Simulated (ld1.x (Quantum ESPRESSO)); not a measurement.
Scattering properties, TM potential for B

```
Element                 : boron
Generator               : ld1.x (Quantum ESPRESSO) 7.5
Type                    : norm-conserving Troullier–Martins (Kleinman–Bylander form)
Functional              : PBEsol
Relativity              : fully relativistic
Frozen core             : [He]
Valence charge          : 3
Reference configuration : 2s2 2p0.5 (charge +0.5)
Partial waves           : 2s (bound): rc 1.65 bohr; 2p (bound): rc 3.85 bohr
Local potential         : all-electron potential smoothed inside 2.55 bohr (lloc = -2)
Core correction         : none
```

Open shells are filled in proportion to 2j + 1 (rel_dist='average').

The phase is arctan(r·u′/u) with u = r·R(r), unwrapped; energies in Ry, scanned from -3 to 5 Ry. A pole is an energy at which the radial function vanishes at the test radius. The pseudo phase is shifted by a multiple of π to meet the all-electron one at the reference energy, and phase errors are pseudo minus all-electron; the curves can meet again beyond the range given. Levels narrower than the energy grid can be missing from the lists of poles.

**Question.** For each channel, where are the poles, and over which energies does the pseudopotential scatter like the atom?

**Answer.**

```csv
channel,radius (bohr),reference energy (Ry),"poles, all-electron","poles, pseudo",unbroken range about the reference energy with phases within 0.05 rad,phase error 1 Ry above the reference energy (rad)
s,4.20,-1.03,"-0.99, 1.15, 4.43","-0.99, 1.08, 3.66",below 0.0,-0.026
p1/2,4.20,-0.59,"-0.52, 1.28, 4.22","-0.52, 1.58",below 0.0,+0.385
p3/2,4.20,-0.59,"-0.52, 1.28, 4.22","-0.52, 1.58",below 0.0,+0.385
```

Phases in the p1/2 channel:

```csv
E (Ry),all-electron,pseudo
-3.00,1.426,1.426
-2.52,1.411,1.411
-2.04,1.389,1.389
-1.56,1.355,1.356
-1.08,1.283,1.284
-0.60,-1.031,-1.031
-0.12,-1.960,-1.941
0.36,-3.434,-3.044
0.84,-4.544,-4.451
1.32,-4.721,-4.658
1.80,-4.840,-4.751
2.28,-5.098,-4.834
2.76,-7.182,-4.983
3.24,-7.691,-5.871
3.72,-7.796,-7.517
4.20,-7.852,-7.720
4.68,-7.899,-7.793
```

Timing: the run behind this took 0.96 s on one thread (processor not recorded).
